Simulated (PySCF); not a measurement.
These compounds are isomers of formula C$_{10}$H$_{8}$N$_{2}$.

A. SMILES C=Nc1cccc2cccnc12
B. 4,4'-bipyridine
C. `c1ccc(-c2ccccn2)nc1`
D. SMILES C#CCn1ncc2ccccc21

Spectrum 1. ¹H NMR (300 MHz, computed): δ 9.29 (d, 2H), 9.01 (d, 2H), 8.12 (m, 2H), 7.41 (m, 2H). ¹³C{¹H} NMR (computed): δ 161.0 (C), 154.5 (CH), 142.9 (CH), 128.9 (CH), 127.2 (CH).

Spectrum 2. ¹H NMR (300 MHz, computed): δ 8.07 (d, 1H), 8.00 (m, 1H), 7.95 (d, 1H), 7.72 (m, 1H), 7.54 (m, 1H), 5.40 (d, 2H), 1.86 (t, 1H). ¹³C{¹H} NMR (computed): δ 143.3 (C), 136.2 (CH), 131.7 (C), 130.3 (CH), 126.3 (CH), 125.8 (CH), 114.5 (CH), 82.7 (C), 81.8 (CH), 42.1 (CH2).

Spectrum 3. ¹H NMR (300 MHz, computed): δ 9.10 (d, 1H), 8.42 (d, 1H), 8.28 (m, 1H), 8.21 (m, 1H), 7.98 (m, 1H), 7.89 (m, 1H), 7.77 (d, 1H), 7.55 (m, 1H). ¹³C{¹H} NMR (computed): δ 164.3 (CH2), 154.4 (CH), 152.9 (C), 142.3 (CH), 140.7 (C), 133.1 (CH), 133.1 (C), 127.7 (CH), 127.2 (CH), 125.9 (CH).

Spectrum 4. ¹H NMR (300 MHz, computed): δ 9.14 (d, 4H), 7.55 (d, 4H). ¹³C{¹H} NMR (computed): δ 156.7 (CH), 154.1 (C), 127.1 (CH).

Level of theory: shielding tensors at PBE0/pcSseg-1 (GIAO), GFN2-xTB geometry, in PySCF 2.14 (non-relativistic Hamiltonian, averaged over atoms made equivalent by symmetry, fast rotation or ring inversion, isolated molecule, single conformer).

Chemical shifts δ = σref − σ; TMS for ¹H, ¹³C, all at this level. Where no couplings were computed, multiplicities follow the n + 1 count of equivalent neighbours, and m marks all less simple cases (inequivalent or close neighbours, rings, F or P nearby). Shifts are as computed. Against solution values, carbons near 30 ppm lie about +3 ppm off and those near 130 ppm about +5 ppm. Of 1211 compounds with measured shifts, 218 miss one by over three times the rms of a fit or turn the order of signals round; such compounds aren't used in these exercises.

Task: Which spectrum belongs to which compound?

Result: 1–C, 2–D, 3–A, 4–B.

- Spectrum 1 (C): 5 ¹³C signals; δC 154.5 is an aromatic CH next to a ring nitrogen; δC 128.9 is an aromatic CH.
- Spectrum 2 (D): 10 ¹³C signals; δC 130.3 is an aromatic CH; δC 126.3 is an aromatic CH.
- Spectrum 3 (A): 10 ¹³C signals; δC 154.4 is an aromatic CH next to a ring nitrogen; δC 152.9 is an aromatic carbon bearing nitrogen.
- Spectrum 4 (B): 3 ¹³C signals; δC 156.7 is an aromatic CH next to a ring nitrogen; δC 127.1 is an aromatic CH.

Time and hardware: 4 timed runs behind this (PBE0/pcSseg-1 NMR shielding; inputs of 20 atoms) took 51 s to 2.7 min of wall time each, on one thread (processor not recorded).
